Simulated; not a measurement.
The numbers below are computed, except where a source is named.
Coulomb parameter of the 5f shell of the curium ion Cm2+ in the model configuration [Rn] 5f6.5 7s1.5, as a second difference U = [E(n + 0.5) + E(n - 0.5) - 2 E(n)] / (0.5)^2 with all orbitals relaxed. "Bare": the charge of the atom changes with n. "Screened": the 7s shell takes up the change at fixed total charge, which measures U(5f,5f) + U(7s,7s) - 2 U(5f,7s). Code: a radial shooting solver on a logarithmic mesh with Libxc functionals. Model: scalar-relativistic Kohn-Sham, PBE, spin-unpolarised, spherical densities, finite nucleus; Fermi nuclear charge, rms radius 5.8153 fm.

| case | configuration | E - E(n) (eV) |
|---|---|---|
| start | [Rn] 5f6.5 7s1.5 | 0.000 |
| bare +0.5 | [Rn] 5f7 7s1.5 | -10.897 |
| bare -0.5 | [Rn] 5f6 7s1.5 | 14.435 |
| screened +0.5 | [Rn] 5f7 7s1 | -3.362 |
| screened -0.5 | [Rn] 5f6 7s2 | 4.437 |

U(bare) = 14.152 eV, U(screened by 7s) = 4.301 eV, against the Slater integral F0(5f,5f) = 20.951 eV with frozen orbitals.

Timing: 5 timed runs behind this took 0.14 s of wall time each, on one thread (processor not recorded).
